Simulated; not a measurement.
Reactions of CH$_{5}$NOSeSi (`N[SiH2]C(=O)[SeH]`).

Computed with an electronic-structure code on PBE0-D4/def2-TZVP structures; ΔE is electronic, products minus reactants. CBS: MP2 limit from def2 TZ/QZ plus the TZ coupled-cluster correction, frozen cores. This one scheme is used for every species, atoms too. Functionals use def2-TZVPP. B3LYP here is the variant with VWN-RPA as its local correlation; programs differ in this. No spin–orbit coupling; open shells (•) take unrestricted orbitals. Spin–orbit coupling would lower the free atoms: a little for C, O, Si; clearly for Se. For Ge, Se outer-core shells are correlated without core-valence functions, so the limit isn't a true one: a few kJ/mol of doubt a bond, and 10 to 20 or more in all where bonds break to atoms. Scalar relativity is left out up to krypton. Each species was taken in one conformer, which may not be the lowest.

| reaction | PBE0-D4 (eV) | MP2/CBS(def2) (eV) | B3LYP-D4 (eV) | B2PLYP (eV) |
| --- | --- | --- | --- | --- |
| `N[SiH2]C(=O)[SeH]` + `C[O][GeH2][CH3]` → `C[O][GeH]([CH3])[SeH]` + `N[SiH2]C=O` | -0.50 | -0.55 | -0.47 | -0.48 |
| `N[SiH2]C(=O)[SeH]` → C• + 5 H• + N• + O• + Se• + Si• | 35.96 | 36.77 | 36.12 | 35.61 |
| `N[SiH2]C(=O)[SeH]` + `BO` → `BO[SiH2]N` + `O=C[SeH]` | -0.94 | -1.03 | -1.01 | -1.07 |
| `N[SiH2]C(=O)[SeH]` → `O=C[SeH]` + `N[SiH]` | 1.73 | 1.84 | 1.60 | 1.56 |
| `N[SiH2]C(=O)[SeH]` + `F[SiH2]O[SiH3]` → `F[SiH]([SeH])O[SiH3]` + `N[SiH2]C=O` | -0.47 | -0.49 | -0.40 | -0.40 |
| `N[SiH2]C(=O)[SeH]` + `N[SiH](O)F` → `N[SiH2]O[SiH](N)F` + `O=C[SeH]` | -1.20 | -1.27 | -1.28 | -1.28 |
| `N[SiH2]C(=O)[SeH]` + H₂O → `N[SiH2]C(=O)O` + H₂Se | -0.27 | -0.14 | -0.24 | -0.29 |
| `N[SiH2]C(=O)[SeH]` → `N=C(O)[SiH2][SeH]` | 0.15 | 0.21 | 0.27 | 0.25 |
| `N[SiH2]C(=O)[SeH]` + `BN` → `NB[SeH]` + `N[SiH2]C=O` | -0.39 | -0.43 | -0.32 | -0.37 |
| `N[SiH2]C(=O)[SeH]` + H₂ → `N[SiH2]C=O` + H₂Se | 0.05 | 0.11 | 0.07 | 0.00 |

Give the CCSD(T)/CBS values in the same order. (Best estimate.)

The program gave: -0.55, 36.08, -1.02, 1.68, -0.51, -1.26, -0.20, 0.18, -0.45, 0.00 eV.

Largest T1 diagnostic: 0.015, for `N[SiH]`.

Wall times of runs on species here (2 to 13 atoms): PBE0-D4/def2-TZVPP single point (19 runs), 0.05 to 15 s each on 2 to 4 threads, plus one NVIDIA H100 GPU for 2 of the runs; B3LYP-D4/def2-TZVPP single point (19 runs), 0.1 to 13 s each on 2 to 4 threads, plus one NVIDIA H100 GPU for 2 of the runs; CCSD(T)/def2-TZVPP single point (19 runs), 0.1 s to 4.8 min each on 2 to 4 threads, plus one NVIDIA H100 GPU for 3 of the runs; PBE0-D4/def2-TZVP vibrational analysis (14 runs), 0.15 s to 2.3 min each on 2 to 4 threads. They ran on various AMD EPYC, Arm Neoverse and Intel Xeon processors (where recorded). Some hosts and some GPUs were shared, and the program was a development build.
